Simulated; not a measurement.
Values are calculated unless marked as measured or tabulated.
Po II, 83 electrons, occupied as [Hg] 6p3. Code: a radial shooting solver on a logarithmic mesh with Libxc functionals. Model: Dirac Kohn-Sham, BLYP, spin-unpolarised, spherical densities, point nucleus; open shells are shared between the two j in proportion to 2j + 1.

X-ray form factor f0, the Fourier transform of the density (f0(0) = 83):

| sin(theta)/lambda (1/angstrom) | f0 (electrons) |
|---|---|
| 0.05 | 81.882 |
| 0.1 | 78.944 |
| 0.15 | 75.055 |
| 0.2 | 70.925 |
| 0.25 | 66.908 |
| 0.3 | 63.117 |
| 0.4 | 56.262 |
| 0.5 | 50.352 |
| 0.6 | 45.331 |
| 0.8 | 37.415 |
| 1 | 31.327 |
| 1.25 | 25.322 |
| 1.5 | 20.862 |
| 2 | 15.730 |

Time and hardware: the run behind this took 0.14 s (wall time) on one thread (processor not recorded).
